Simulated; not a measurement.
Harmonic frequencies (cm⁻¹) at PBE0-D4/def2-TZVP from the program: 38, 98, 115, 146, 155, 207, 371, 388, 541, 551, 622, 715, 978, 987, 1351, 1466, 1477, 1989, 3072, 3167, 3173.

Each molecule was computed in one conformer, which needn't be the lowest.

Q: Which molecule is it?
A. `C[S][SnH]([F])[Cl]`
B. `C#[C][SnH]([CH3])[Cl]`
C. `[CH3][Sn]([F])([F])[I]`
D. `[SiH3][Sn]([Cl])([Cl])[Cl]`

A: A.

Wall-clock times of runs on species here: PBE0-D4/def2-TZVP vibrational analysis (4 runs), 2.1 to 2.5 min each. They ran on 4 threads of Arm Neoverse V2 or Intel Xeon at 2.6 GHz (where recorded). Some shared hosts; development build.
